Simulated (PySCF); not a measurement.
Cartesian coordinates in Å; atom numbers follow the order of the lines, from 1:
```xyz
20

Ge    3.3697   -0.5976    0.1442
O     2.0594    0.6138    0.3714
C     0.8149    0.4094   -0.1979
C    -0.0506    1.6385   -0.0097
C    -1.4151    1.5126   -0.6814
C    -2.2398    0.3262   -0.1903
C    -1.5267   -1.0046   -0.3734
S     0.0248   -1.0745    0.5683
H     3.2282   -1.7359    1.1658
H     4.6502    0.2121    0.3859
H     3.2806   -1.1196   -1.3031
H     0.8957    0.1833   -1.2836
H    -0.1555    1.8128    1.0737
H     0.5017    2.4975   -0.4266
H    -1.2717    1.4220   -1.7738
H    -1.9822    2.4442   -0.5275
H    -3.2002    0.2971   -0.7333
H    -2.4794    0.4550    0.8786
H    -1.3148   -1.1961   -1.4399
H    -2.1369   -1.8437   -0.0074
```

Geometry: PBE0-D3(BJ)/def2-SVP; GIAO shifts from PySCF, gas phase, non-relativistic, averaged over equivalent atoms.

At PBE0/pcSseg-1 (227 basis functions, 100 s wall time on 1 thread of an Arm Neoverse N1, shared host):
```csv
atoms,δ (ppm)
Ge1,-73.8
O2,57.0
C3,87.6
C4,40.2
C7,34.8
C6,28.5
C5,28.3
S8,37.8
H9/H10/H11,5.08
H12,4.37
H19,2.40
H20,2.35
H14,2.03
H16,1.73
H13,1.61
H17,1.55
H18,1.24
H15,1.17
```

Referencing at the same level of theory: GeMe4 for $^{73}$Ge (σref 1330.28); H2O for $^{17}$O (σref 334.56); $^{13}$C (σref 184.41), $^{1}$H (σref 31.27) against TMS; $^{33}$S (σref 495.66) vs CS2.

Question: Estimate the result of repeating the calculation with KT2/pcSseg-1.

Answer: 
```json
{"atoms": "Ge1", "δ at KT2/pcSseg-1": "-78.1", "change": "-4.3"}
{"atoms": "O2", "δ at KT2/pcSseg-1": "73.9", "change": "+16.9"}
{"atoms": "C3", "δ at KT2/pcSseg-1": "91.1", "change": "+3.5"}
{"atoms": "C4", "δ at KT2/pcSseg-1": "42.0", "change": "+1.8"}
{"atoms": "C7", "δ at KT2/pcSseg-1": "37.2", "change": "+2.4"}
{"atoms": "C6", "δ at KT2/pcSseg-1": "30.3", "change": "+1.8"}
{"atoms": "C5", "δ at KT2/pcSseg-1": "30.5", "change": "+2.2"}
{"atoms": "S8", "δ at KT2/pcSseg-1": "72.6", "change": "+34.8"}
{"atoms": "H9/H10/H11", "δ at KT2/pcSseg-1": "5.21", "change": "+0.13"}
{"atoms": "H12", "δ at KT2/pcSseg-1": "4.74", "change": "+0.37"}
{"atoms": "H19", "δ at KT2/pcSseg-1": "2.66", "change": "+0.26"}
{"atoms": "H20", "δ at KT2/pcSseg-1": "2.55", "change": "+0.20"}
{"atoms": "H14", "δ at KT2/pcSseg-1": "2.16", "change": "+0.13"}
{"atoms": "H16", "δ at KT2/pcSseg-1": "1.89", "change": "+0.16"}
{"atoms": "H13", "δ at KT2/pcSseg-1": "1.62", "change": "+0.01"}
{"atoms": "H17", "δ at KT2/pcSseg-1": "1.68", "change": "+0.13"}
{"atoms": "H18", "δ at KT2/pcSseg-1": "1.25", "change": "+0.01"}
{"atoms": "H15", "δ at KT2/pcSseg-1": "1.34", "change": "+0.17"}
```

Scale: $^{73}$Ge (σref 1323.40) vs GeMe4; $^{17}$O (σref 330.66) vs H2O; $^{13}$C (σref 183.22), $^{1}$H (σref 31.18) vs TMS; CS2 for $^{33}$S (σref 518.69) (reference shieldings calculated alike).

The largest change is at S8 (sulfide sulfur). Cost: 227 basis functions, 110 s wall time on 1 thread of an Arm Neoverse N1, shared host. The order of the carbon signals changes between the two levels.

Relativistic effects, spin–orbit coupling among them, are left out; they matter for Ge and for the light atoms bonded to it. Experimental scales use liquid or dissolved standards, which lie at an offset from isolated H2O (liquid H2O: subtract about 36 ppm).
